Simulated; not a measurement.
**Nudged elastic band run: Cl3FGeH3P**

input.yaml

```yaml
crystal:
  periodic: [false, false, false]
  atoms:
    - { symbol: Ge, position_ang: [0.644019, -0.037027, -0.201085] }
    - { symbol: Cl, position_ang: [1.031132, -0.065272, 1.905369] }
    - { symbol: F, position_ang: [2.159357, 0.198594, -1.018085] }
    - { symbol: Cl, position_ang: [-0.648212, 1.586991, -0.722288] }
    - { symbol: Cl, position_ang: [-0.171704, -1.905453, -0.857433] }
    - { symbol: P, position_ang: [-3.557242, 0.226352, 1.432917] }
    - { symbol: H, position_ang: [-3.05641, -0.794598, 0.545866] }
    - { symbol: H, position_ang: [-4.16179, -0.752117, 2.30355] }
    - { symbol: H, position_ang: [-2.33515, 0.23043, 2.19879] }
basis:
  gaussian: { orbitals: def2-SVP }
hamiltonian:
  xc: pbe
neb:
  order_check: false
  images: 7
  f_tol: 0.05
  max_iterations: 60
  final_atoms:
    - { symbol: Ge, position_ang: [-0.75514133, -0.36261374, -0.27842166] }
    - { symbol: Cl, position_ang: [-0.73798832, 1.36358948, 3.14926307] }
    - { symbol: F, position_ang: [0.54057647, -1.34722705, 0.36763936] }
    - { symbol: Cl, position_ang: [0.06852788, 1.66728411, -0.32541174] }
    - { symbol: Cl, position_ang: [-1.00795003, -0.95308427, -2.34420035] }
    - { symbol: P, position_ang: [-2.72887945, -0.51732535, 0.95089503] }
    - { symbol: H, position_ang: [-3.10529672, -1.6516881, 0.13878512] }
    - { symbol: H, position_ang: [-2.06313768, -1.341654, 1.92473152] }
    - { symbol: H, position_ang: [-0.30671082, 1.83061892, 2.00432066] }
  initial_path:
    images:
      - { positions_ang: [[0.644019, -0.037027, -0.201085], [1.031132, -0.065272, 1.905369], [2.159357, 0.198594, -1.018085], [-0.648212, 1.586991, -0.722288], [-0.171704, -1.905453, -0.857433], [-3.557242, 0.226352, 1.432917], [-3.05641, -0.794598, 0.545866], [-4.16179, -0.752117, 2.30355], [-2.33515, 0.23043, 2.19879]] }
      - { positions_ang: [[0.4845949, -0.02454426, -0.14711452], [0.76455879, -0.03273408, 2.07501085], [2.01925451, 0.15835579, -0.89345752], [-0.75305387, 1.63644791, -0.73620052], [-0.37535549, -1.88821524, -0.81891565], [-3.27911323, 0.16321229, 1.27135849], [-3.08680979, -0.83214421, 0.40686381], [-3.74803747, -0.67073051, 2.264571], [-2.12203835, 0.1782523, 2.16548508]] }
      - { positions_ang: [[0.3251708, -0.01206152, -0.09314405], [0.49798558, -0.00019615, 2.24465269], [1.87915202, 0.11811758, -0.76883005], [-0.85789574, 1.68590483, -0.75011303], [-0.57900698, -1.87097748, -0.78039831], [-3.00098446, 0.10007259, 1.10979997], [-3.11720957, -0.86969042, 0.26786162], [-3.33428495, -0.58934403, 2.22559199], [-1.9089267, 0.1260746, 2.13218016]] }
      - { positions_ang: [[0.16574669, 0.00042122, -0.03917357], [0.23141237, 0.03234177, 2.41429454], [1.73904953, 0.07787937, -0.64420257], [-0.96273761, 1.73536174, -0.76402555], [-0.78265846, -1.85373971, -0.74188096], [-2.72285569, 0.03693288, 0.94824146], [-3.14760936, -0.90723663, 0.12885942], [-2.92053242, -0.50795754, 2.18661299], [-1.69581506, 0.0738969, 2.09887524]] }
      - { positions_ang: [[0.00632259, 0.01290395, 0.01479691], [-0.03516084, 0.06487969, 2.58393639], [1.59894704, 0.03764116, -0.5195751], [-1.06757948, 1.78481865, -0.77793807], [-0.98630995, -1.83650195, -0.70336362], [-2.44472691, -0.02620682, 0.78668294], [-3.17800915, -0.94478284, -0.01014277], [-2.50677989, -0.42657105, 2.14763399], [-1.48270341, 0.02171921, 2.06557032]] }
      - { positions_ang: [[-0.18404339, -0.08097547, -0.05850773], [-0.21086771, 0.38955714, 2.72526806], [1.3343544, -0.3085759, -0.29777148], [-0.78355264, 1.75543502, -0.66480648], [-0.99171997, -1.61564753, -1.1135728], [-2.51576505, -0.14898646, 0.82773596], [-3.15983104, -1.12150915, 0.0270892], [-2.39586934, -0.65534179, 2.09190837], [-1.18870526, 0.47394414, 2.0502579]] }
      - { positions_ang: [[-0.37440937, -0.17485489, -0.13181238], [-0.38657458, 0.71423459, 2.86659973], [1.06976175, -0.65479295, -0.07596787], [-0.4995258, 1.72605138, -0.5516749], [-0.99712999, -1.39479311, -1.52378199], [-2.58680318, -0.27176609, 0.86878899], [-3.14165293, -1.29823547, 0.06432117], [-2.28495878, -0.88411253, 2.03618276], [-0.89470711, 0.92616906, 2.03494549]] }
      - { positions_ang: [[-0.56477535, -0.26873432, -0.20511702], [-0.56228145, 1.03891203, 3.0079314], [0.80516911, -1.00101, 0.14583575], [-0.21549896, 1.69666775, -0.43854332], [-1.00254001, -1.17393869, -1.93399117], [-2.65784132, -0.39454572, 0.90984201], [-3.12347482, -1.47496179, 0.10155314], [-2.17404823, -1.11288326, 1.98045714], [-0.60070897, 1.37839399, 2.01963307]] }
      - { positions_ang: [[-0.75514133, -0.36261374, -0.27842166], [-0.73798832, 1.36358948, 3.14926307], [0.54057647, -1.34722705, 0.36763936], [0.06852788, 1.66728411, -0.32541174], [-1.00795003, -0.95308427, -2.34420035], [-2.72887945, -0.51732535, 0.95089503], [-3.10529672, -1.6516881, 0.13878512], [-2.06313768, -1.341654, 1.92473152], [-0.30671082, 1.83061892, 2.00432066]] }
```

Run as:

```bash
$ dft run input.yaml --threads 4 --pin off --max-ram 5120MiB --backend cpu --events-out ev --progress --plain --runs-dir out
```

Output, in part (warnings, iteration lines):

```
NEB end point (image 0): max|allowed force component| = 2.078e-2 eV/Å (the criterion of neb.relax_end_points is 1.000e-2)
NEB end point (image 8): max|allowed force component| = 2.503e-2 eV/Å (the criterion of neb.relax_end_points is 1.000e-2)
NEB iter   1: max|band force component| = 1.907e1 eV/Å  barrier→ = 6.5123 eV  barrier← = 6.3463 eV  Δτ_max = 0.2000 Å  (299 SCF iters)
NEB iter   2: max|band force component| = 5.179e0 eV/Å  barrier→ = 3.3764 eV  barrier← = 3.2104 eV  Δτ_max = 0.2000 Å  (226 SCF iters)
NEB iter   3: max|band force component| = 2.672e0 eV/Å  barrier→ = 2.2258 eV  barrier← = 2.0598 eV  Δτ_max = 0.2000 Å  (215 SCF iters)
NEB iter   4: max|band force component| = 9.112e-1 eV/Å  barrier→ = 1.8965 eV  barrier← = 1.7306 eV  Δτ_max = 0.2000 Å  (208 SCF iters)
NEB iter   5: max|band force component| = 5.368e-1 eV/Å  barrier→ = 2.1434 eV  barrier← = 1.9775 eV  Δτ_max = 0.1982 Å  (210 SCF iters)
NEB iter   6: max|band force component| = 1.032e0 eV/Å  barrier→ = 2.1867 eV  barrier← = 2.0207 eV  Δτ_max = 0.1006 Å  (200 SCF iters)
NEB iter   7: max|band force component| = 5.697e-1 eV/Å  barrier→ = 2.0405 eV  barrier← = 1.8745 eV  CI = image 3  Δτ_max = 0.2000 Å  (196 SCF iters)
NEB iter   8: max|band force component| = 7.190e-1 eV/Å  barrier→ = 2.1569 eV  barrier← = 1.9909 eV  CI = image 3  Δτ_max = 0.1002 Å  (206 SCF iters)
NEB iter   9: max|band force component| = 3.762e-1 eV/Å  barrier→ = 2.0648 eV  barrier← = 1.8988 eV  CI = image 3  Δτ_max = 0.1000 Å  (183 SCF iters)
NEB iter  10: max|band force component| = 4.707e-1 eV/Å  barrier→ = 2.0091 eV  barrier← = 1.8431 eV  CI = image 3  Δτ_max = 0.0995 Å  (182 SCF iters)
NEB iter  11: max|band force component| = 4.950e-1 eV/Å  barrier→ = 1.9589 eV  barrier← = 1.7929 eV  CI = image 3  Δτ_max = 0.1983 Å  (183 SCF iters)
NEB iter  12: max|band force component| = 4.759e-1 eV/Å  barrier→ = 1.8866 eV  barrier← = 1.7206 eV  CI = image 3  Δτ_max = 0.2000 Å  (191 SCF iters)
NEB iter  13: max|band force component| = 2.783e-1 eV/Å  barrier→ = 1.8380 eV  barrier← = 1.6720 eV  CI = image 3  Δτ_max = 0.1652 Å  (187 SCF iters)
NEB iter  14: max|band force component| = 2.868e-1 eV/Å  barrier→ = 1.8081 eV  barrier← = 1.6422 eV  CI = image 3  Δτ_max = 0.0835 Å  (191 SCF iters)
NEB iter  15: max|band force component| = 1.943e-1 eV/Å  barrier→ = 1.7964 eV  barrier← = 1.6305 eV  CI = image 3  Δτ_max = 0.0836 Å  (186 SCF iters)
NEB iter  16: max|band force component| = 1.957e-1 eV/Å  barrier→ = 1.7838 eV  barrier← = 1.6178 eV  CI = image 3  Δτ_max = 0.0838 Å  (183 SCF iters)
NEB iter  17: max|band force component| = 1.790e-1 eV/Å  barrier→ = 1.7721 eV  barrier← = 1.6062 eV  CI = image 3  Δτ_max = 0.1029 Å  (187 SCF iters)
NEB iter  18: max|band force component| = 2.564e-1 eV/Å  barrier→ = 1.7455 eV  barrier← = 1.5795 eV  CI = image 3  Δτ_max = 0.0513 Å  (188 SCF iters)
NEB iter  19: max|band force component| = 2.783e-1 eV/Å  barrier→ = 1.7307 eV  barrier← = 1.5647 eV  CI = image 3  Δτ_max = 0.0514 Å  (183 SCF iters)
NEB iter  20: max|band force component| = 3.801e-1 eV/Å  barrier→ = 1.7076 eV  barrier← = 1.5416 eV  CI = image 3  Δτ_max = 0.0514 Å  (186 SCF iters)
NEB iter  21: max|band force component| = 5.530e-1 eV/Å  barrier→ = 1.6742 eV  barrier← = 1.5083 eV  CI = image 3  Δτ_max = 0.1024 Å  (187 SCF iters)
NEB iter  22: max|band force component| = 1.004e0 eV/Å  barrier→ = 1.5477 eV  barrier← = 1.3817 eV  CI = image 3  Δτ_max = 0.1009 Å  (182 SCF iters)
NEB iter  23: max|band force component| = 9.732e-1 eV/Å  barrier→ = 1.6162 eV  barrier← = 1.4502 eV  CI = image 3  Δτ_max = 0.1259 Å  (188 SCF iters)
NEB iter  24: max|band force component| = 5.131e-1 eV/Å  barrier→ = 1.5930 eV  barrier← = 1.4271 eV  CI = image 3  Δτ_max = 0.1874 Å  (191 SCF iters)
NEB iter  25: max|band force component| = 7.128e-1 eV/Å  barrier→ = 1.6279 eV  barrier← = 1.4619 eV  CI = image 3  Δτ_max = 0.1477 Å  (190 SCF iters)
NEB iter  26: max|band force component| = 8.222e-1 eV/Å  barrier→ = 1.6234 eV  barrier← = 1.4574 eV  CI = image 3  Δτ_max = 0.2000 Å  (186 SCF iters)
NEB iter  27: max|band force component| = 1.273e0 eV/Å  barrier→ = 1.4961 eV  barrier← = 1.3301 eV  CI = image 3  Δτ_max = 0.1997 Å  (193 SCF iters)
NEB iter  28: max|band force component| = 1.053e0 eV/Å  barrier→ = 1.4990 eV  barrier← = 1.3330 eV  CI = image 3  Δτ_max = 0.1961 Å  (188 SCF iters)
NEB iter  29: max|band force component| = 7.656e-1 eV/Å  barrier→ = 1.4579 eV  barrier← = 1.2919 eV  CI = image 3  Δτ_max = 0.2000 Å  (191 SCF iters)
NEB iter  30: max|band force component| = 8.541e-1 eV/Å  barrier→ = 1.5051 eV  barrier← = 1.3392 eV  CI = image 3  Δτ_max = 0.0997 Å  (200 SCF iters)
NEB iter  31: max|band force component| = 5.530e-1 eV/Å  barrier→ = 1.4659 eV  barrier← = 1.3000 eV  CI = image 3  Δτ_max = 0.0735 Å  (186 SCF iters)
NEB iter  32: max|band force component| = 5.103e-1 eV/Å  barrier→ = 1.4573 eV  barrier← = 1.2913 eV  CI = image 3  Δτ_max = 0.0370 Å  (184 SCF iters)
NEB iter  33: max|band force component| = 3.622e-1 eV/Å  barrier→ = 1.4499 eV  barrier← = 1.2839 eV  CI = image 3  Δτ_max = 0.0743 Å  (182 SCF iters)
NEB iter  34: max|band force component| = 2.548e-1 eV/Å  barrier→ = 1.4407 eV  barrier← = 1.2747 eV  CI = image 3  Δτ_max = 0.1485 Å  (182 SCF iters)
NEB iter  35: max|band force component| = 2.207e-1 eV/Å  barrier→ = 1.4236 eV  barrier← = 1.2577 eV  CI = image 3  Δτ_max = 0.0742 Å  (187 SCF iters)
NEB iter  36: max|band force component| = 2.280e-1 eV/Å  barrier→ = 1.4169 eV  barrier← = 1.2510 eV  CI = image 3  Δτ_max = 0.0370 Å  (180 SCF iters)
NEB iter  37: max|band force component| = 2.324e-1 eV/Å  barrier→ = 1.4134 eV  barrier← = 1.2474 eV  CI = image 3  Δτ_max = 0.0185 Å  (178 SCF iters)
NEB iter  38: max|band force component| = 2.002e-1 eV/Å  barrier→ = 1.4117 eV  barrier← = 1.2457 eV  CI = image 3  Δτ_max = 0.0185 Å  (176 SCF iters)
NEB iter  39: max|band force component| = 1.595e-1 eV/Å  barrier→ = 1.4100 eV  barrier← = 1.2440 eV  CI = image 3  Δτ_max = 0.0185 Å  (179 SCF iters)
NEB iter  40: max|band force component| = 1.482e-1 eV/Å  barrier→ = 1.4099 eV  barrier← = 1.2439 eV  CI = image 3  Δτ_max = 0.0185 Å  (181 SCF iters)
NEB iter  41: max|band force component| = 2.678e0 eV/Å  barrier→ = 1.4132 eV  barrier← = 1.2472 eV  CI = image 4  Δτ_max = 0.0185 Å  (180 SCF iters)
NEB iter  42: max|band force component| = 2.544e0 eV/Å  barrier→ = 1.4217 eV  barrier← = 1.2557 eV  CI = image 4  Δτ_max = 0.0370 Å  (171 SCF iters)
NEB iter  43: max|band force component| = 2.110e0 eV/Å  barrier→ = 1.4229 eV  barrier← = 1.2569 eV  CI = image 4  Δτ_max = 0.0740 Å  (173 SCF iters)
NEB iter  44: max|band force component| = 1.492e0 eV/Å  barrier→ = 1.4098 eV  barrier← = 1.2439 eV  CI = image 4  Δτ_max = 0.1479 Å  (180 SCF iters)
NEB iter  45: max|band force component| = 2.083e0 eV/Å  barrier→ = 1.3980 eV  barrier← = 1.2320 eV  CI = image 4  Δτ_max = 0.1834 Å  (187 SCF iters)
NEB iter  46: max|band force component| = 3.210e0 eV/Å  barrier→ = 1.3903 eV  barrier← = 1.2243 eV  CI = image 4  Δτ_max = 0.1853 Å  (188 SCF iters)
NEB iter  47: max|band force component| = 2.401e0 eV/Å  barrier→ = 1.3858 eV  barrier← = 1.2199 eV  CI = image 4  Δτ_max = 0.1657 Å  (183 SCF iters)
NEB iter  48: max|band force component| = 1.411e0 eV/Å  barrier→ = 1.3797 eV  barrier← = 1.2137 eV  CI = image 4  Δτ_max = 0.1887 Å  (187 SCF iters)
NEB iter  49: max|band force component| = 9.490e-1 eV/Å  barrier→ = 1.3710 eV  barrier← = 1.2050 eV  CI = image 4  Δτ_max = 0.1237 Å  (188 SCF iters)
NEB iter  50: max|band force component| = 5.702e-1 eV/Å  barrier→ = 1.3614 eV  barrier← = 1.1954 eV  CI = image 4  Δτ_max = 0.1334 Å  (181 SCF iters)
NEB iter  51: max|band force component| = 3.311e-1 eV/Å  barrier→ = 1.3507 eV  barrier← = 1.1847 eV  CI = image 4  Δτ_max = 0.1996 Å  (187 SCF iters)
NEB iter  52: max|band force component| = 2.202e-1 eV/Å  barrier→ = 1.3262 eV  barrier← = 1.1602 eV  CI = image 4  Δτ_max = 0.2000 Å  (191 SCF iters)
NEB iter  53: max|band force component| = 2.002e-1 eV/Å  barrier→ = 1.3144 eV  barrier← = 1.1484 eV  CI = image 4  Δτ_max = 0.2000 Å  (193 SCF iters)
NEB iter  54: max|band force component| = 2.811e-1 eV/Å  barrier→ = 1.3196 eV  barrier← = 1.1536 eV  CI = image 4  Δτ_max = 0.1020 Å  (190 SCF iters)
NEB iter  55: max|band force component| = 1.894e-1 eV/Å  barrier→ = 1.3054 eV  barrier← = 1.1395 eV  CI = image 4  Δτ_max = 0.1003 Å  (190 SCF iters)
NEB iter  56: max|band force component| = 1.545e-1 eV/Å  barrier→ = 1.3009 eV  barrier← = 1.1349 eV  CI = image 4  Δτ_max = 0.0997 Å  (191 SCF iters)
NEB iter  57: max|band force component| = 1.162e-1 eV/Å  barrier→ = 1.2986 eV  barrier← = 1.1327 eV  CI = image 4  Δτ_max = 0.0998 Å  (188 SCF iters)
NEB iter  58: max|band force component| = 8.845e-2 eV/Å  barrier→ = 1.2970 eV  barrier← = 1.1310 eV  CI = image 4  Δτ_max = 0.0997 Å  (187 SCF iters)
NEB iter  59: max|band force component| = 9.663e-2 eV/Å  barrier→ = 1.2955 eV  barrier← = 1.1296 eV  CI = image 4  Δτ_max = 0.0502 Å  (186 SCF iters)
NEB iter  60: max|band force component| = 7.698e-2 eV/Å  barrier→ = 1.2949 eV  barrier← = 1.1290 eV  CI = image 4  Δτ_max = 0.0500 Å  (183 SCF iters)
Error: NEB band did not converge after 60 iterations: max|band force component| = 7.70e-2 eV/Å (threshold 5.0e-2); raise `neb.max_iterations` in a new run, which can start from the last band evaluated (`neb.initial_path`, with `crystal.atoms` and `neb.final_atoms` set to its first and last images), …
```

It did not converge within its limit. The band didn't meet its force threshold, so its energies are provisional: the largest band force was still 0.08 eV/Å, and over the last iterations the top stayed at 1.30 eV. Neighbouring images lie up to 2.0 Å apart, so the band is torn or far too coarse. The orbitals stay closed-shell, which can raise the energy where a bond breaks towards radicals; this wasn't checked here.

Final band (atoms are numbered from 1 in the order of the input):

```tsv
image	path coordinate (Å)	energy (eV)	Ge1–Cl2 (Å)	P6–H9 (Å)	Ge1–P6 (Å)
0	0.00	0.00	2.14	1.44	4.52
1	2.04	0.00	2.14	1.44	4.64
2	4.07	0.01	2.14	1.44	4.60
3	6.11	0.23	2.15	1.44	4.18
4	8.16	1.29	2.62	1.54	2.38
5	9.26	0.39	3.44	2.22	2.35
6	10.37	0.27	3.84	3.20	2.33
7	11.47	0.23	3.82	3.41	2.33
8	12.57	0.17	3.84	3.53	2.33
```

Time of the run: 11 min on 4 threads of Arm Neoverse V1, on a shared host, peak memory 0.23 GiB.
